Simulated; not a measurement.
Values are calculated unless marked as measured or tabulated.
Problem. These are the eigenvalues of the occupied orbitals of an atom or ion with whole-number occupations (eV). Level of theory: Dirac Kohn-Sham, BLYP, spin-unpolarised, spherical densities, finite nucleus; Fermi nuclear charge, rms radius of each element as measured or else 0.836 A^(1/3) + 0.57 fm (a radial shooting solver on a logarithmic mesh with Libxc functionals).

1s1/2: -96152.01
2s1/2: -17799.09
2p1/2: -17145.90
2p3/2: -14544.51
3s1/2: -4685.383
3p1/2: -4387.473
3p3/2: -3800.115
3d3/2: -3312.088
3d5/2: -3188.365
4s1/2: -1442.664
4p1/2: -1311.243
4p3/2: -1163.021
4d3/2: -948.9214
4d5/2: -920.9955
4f5/2: -641.2547
4f7/2: -634.4159
5s1/2: -598.4061
5p1/2: -546.8906
5p3/2: -507.7010

Which element is it, and in what charge state? The configuration may be excited. Open shells, if any, fill j = l - 1/2 first.

Solution. Z = 85, astatine, charge +20: At20+ in [Kr] 4d10 4f14 5s2 5p3. The list shows which subshells hold electrons but not how many an open one holds; the 1s level, -3533.5 hartree, gives Z - s = 84.1 by -(Z - s)^2/2, which with screening and relativity narrows Z to a few neighbours, and the depths of the outer levels then fix element, charge and occupations together.

The calculation behind this took 0.16 s (wall time) on one thread (processor not recorded).
